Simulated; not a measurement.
Relaxation of a periodic cell of 21 atoms, H₁₂SO₈ (contents 6 H2O + 1 SO2, density as packed 1.12 g/cm³ with natural masses), to a largest force component of 0.3 eV/Å in at most 15 steps.

Computed with DFT PBEsol, scalar-relativistic, plane waves, PAW. Settings: accuracy low, cutoff 420 eV, k mesh 1x1x1, fermi-dirac smearing 0.05 eV, no spin polarisation.

```xyz
21
Lattice="6.3330 0.0000 0.0000 0.0000 6.3330 0.0000 0.0000 0.0000 6.3330" Properties=species:S:1:pos:R:3
O 3.216 2.275 5.273
H 3.788 2.993 4.962
H 2.621 2.109 4.527
O 0.467 0.281 4.003
H 0.850 0.649 3.194
H 0.454 -0.674 3.843
O 5.609 2.287 6.110
H 6.424 2.413 5.601
H 5.517 3.109 6.613
O 3.498 4.134 3.234
H 4.020 4.354 2.448
H 2.916 4.900 3.351
O 5.891 5.435 6.241
H 5.110 5.120 5.764
H 6.419 4.635 6.381
O 2.910 5.551 0.543
H 3.122 5.969 -0.304
H 3.215 6.190 1.203
S 4.935 1.446 2.911
O 5.980 1.864 1.956
O 3.510 1.626 2.565
```

Problem. Where does it end, and by what steps?

Solution. It did not converge within its limit. Limits of this set-up: coarse k mesh, low accuracy level. After 14 steps the energy has fallen by 4.337 eV; H2 moved furthest, 1.42 Å.

| step | energy less start (eV) | largest force component (eV/Å) | accepted |
| --- | --- | --- | --- |
| 0 | 0.0000 | 2.070 | yes |
| 1 | -1.0118 | 1.882 | yes |
| 2 | -1.4443 | 2.399 | yes |
| 3 | -1.8279 | 2.592 | yes |
| 4 | -2.1846 | 1.681 | yes |
| 5 | -2.4573 | 1.180 | yes |
| 6 | -2.7092 | 1.254 | yes |
| 7 | -2.9588 | 1.007 | yes |
| 8 | -3.2554 | 1.289 | yes |
| 9 | -3.5393 | 0.907 | yes |
| 10 | -3.8181 | 0.712 | yes |
| 11 | -4.0022 | 0.545 | yes |
| 12 | -4.1517 | 0.795 | yes |
| 13 | -4.2629 | 0.367 | yes |
| 14 | -4.3375 | 0.419 | yes |

```xyz
21
Lattice="6.3330 0.0000 0.0000 0.0000 6.3330 0.0000 0.0000 0.0000 6.3330" Properties=species:S:1:pos:R:3
O 2.718 1.153 5.707
H 3.475 1.646 5.306
H 2.046 0.951 4.984
O 0.588 0.684 4.143
H 0.679 0.391 3.217
H 0.160 -0.125 4.667
O 5.195 2.600 5.465
H 5.898 2.028 5.081
H 5.380 2.598 6.462
O 3.917 4.350 2.846
H 3.818 4.901 1.964
H 3.037 4.063 3.170
O 5.979 5.240 5.651
H 5.266 5.560 6.274
H 5.715 4.316 5.420
O 3.960 5.998 0.954
H 3.346 6.473 0.254
H 4.113 6.730 1.607
S 5.183 2.648 2.858
O 5.862 2.838 1.569
O 4.138 1.625 2.819
```

The run took 27 s on 1 thread of Arm Neoverse V1, on a shared host, peak memory 0.33 GiB.
